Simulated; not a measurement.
Q: Species: Lr2+. Configuration: [Rn] 5f14 7s1. Method: Dirac Kohn-Sham, BLYP, spin-unpolarised, spherical densities, point nucleus; computed with a radial shooting solver on a logarithmic mesh with Libxc functionals. Some entries of the table are withheld. Estimate them.

orbital  occ.  eigenvalue (eV)  <1/r> (bohr^-1)
1s1/2       2        -153875.9            154.8
2s1/2       2        -30071.75            40.22
2p1/2       2        -29073.51            39.97
2p3/2       4        -22225.66            26.01
3s1/2       2              (1)            14.34
3p1/2       2        -7413.720            14.19
3p3/2       4        -5789.429            10.47
3d3/2       4              (2)            10.38
3d5/2       6              (3)            9.735
4s1/2       2        -2140.026            6.131
4p1/2       2        -1932.624            6.001
4p3/2       4        -1485.842            4.731
4d3/2       4              (4)            4.561
4d5/2       6              (5)            4.333
4f5/2       6        -677.1281            4.103
4f7/2       8        -655.1998            4.017
5s1/2       2        -512.9410            2.795
5p1/2       2        -426.2510            2.675
5p3/2       4        -307.4318            2.183
5d3/2       4        -183.6643            1.965
5d5/2       6        -166.3389            1.870
6s1/2       2         -86.8246            1.160
6p1/2       2         -60.5351            1.032
6p3/2       4         -41.9341           0.8184
5f5/2       6         -29.1192            1.368
5f7/2       8         -26.4609            1.324
7s1/2       1         -18.3821           0.4217
6d3/2       0         -16.1500           0.5370
6d5/2       0         -15.1089           0.5037
7p1/2       0         -13.3664           0.3523
7p3/2       0         -11.1769           0.3022

A: 
(1) 3s1/2 eigenvalue (eV): -7862.080
(2) 3d3/2 eigenvalue (eV): -5123.040
(3) 3d5/2 eigenvalue (eV): -4819.540
(4) 4d3/2 eigenvalue (eV): -1170.405
(5) 4d5/2 eigenvalue (eV): -1092.819

Cost: the run behind this took 0.32 s of wall time on one thread (processor not recorded).
